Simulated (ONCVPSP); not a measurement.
## Scattering properties, ONCV potential for copper (Cu)

* Element: Cu (Z = 29)
* Generator: ONCVPSP 4.0.1
* Type: optimised norm-conserving Vanderbilt (ONCV)
* Functional: LDA (Perdew-Zunger)
* Relativity: scalar-relativistic
* Frozen core: [Ne]
* Valence charge: 19
* Reference configuration: 3s2 3p6 3d10 4s1
* Partial waves: 3s+4s: rc 1.25 bohr, ncon 4, nbas 7, qcut 9.6 1/bohr, 2 projectors; 3p: rc 0.80 bohr, ncon 4, nbas 8, qcut 12.2 1/bohr, 2 projectors, debl 3.9 Ha; 3d: rc 1.55 bohr, ncon 4, nbas 8, qcut 11.1 1/bohr, 1 projector; f scattering state at 0.1 Ha: rc 1.25 bohr, ncon 3, nbas 7, qcut 8.3 1/bohr, 2 projectors, debl 1.9 Ha
* Local potential: polynomial inside 0.60 bohr (lpopt 5, dvloc0 3 Ha)
* Core correction: none

The phase is arctan(r·R′/R) of the radial function R(r), unwrapped; energies in Ha, scanned from -6 to 5 Ha. A pole is an energy at which the radial function vanishes at the test radius. The pseudo phase is shifted by a multiple of π to meet the all-electron one at the reference energy, and phase errors are pseudo minus all-electron; the curves can meet again beyond the range given. Levels narrower than the energy grid can be missing from the lists of poles.

| channel | radius (bohr) | reference energy (Ha) | poles, all-electron | poles, pseudo | unbroken range about the reference energy with phases within 0.05 rad | phase error 1 Ha above the reference energy (rad) |
| --- | --- | --- | --- | --- | --- | --- |
| s | 1.27 | -0.18 | -3.65 | -3.65 | the whole range | -0.000 |
| p | 0.81 | -2.65 | 3.28 | 3.28 | the whole range | -0.000 |
| d | 1.57 | -0.20 | 0.21 | 0.23 | below 1.1 | +0.028 |
| f | 1.27 | 0.10 | none | none | the whole range | -0.000 |

Phases in the f channel:

```csv
E (Ha),all-electron,pseudo
-5.96,1.335,1.335
-5.40,1.325,1.325
-4.84,1.314,1.314
-4.28,1.302,1.302
-3.72,1.288,1.288
-3.16,1.272,1.272
-2.60,1.253,1.253
-2.04,1.230,1.230
-1.48,1.203,1.203
-0.92,1.170,1.170
-0.36,1.128,1.128
0.20,1.074,1.074
0.76,1.001,1.001
1.32,0.898,0.898
1.88,0.747,0.747
2.44,0.513,0.513
3.00,0.160,0.160
3.56,-0.282,-0.283
4.12,-0.678,-0.681
4.68,-0.954,-0.958
```

Time and hardware: the ONCVPSP run behind this took 3.8 s (wall time) on one thread (processor not recorded).
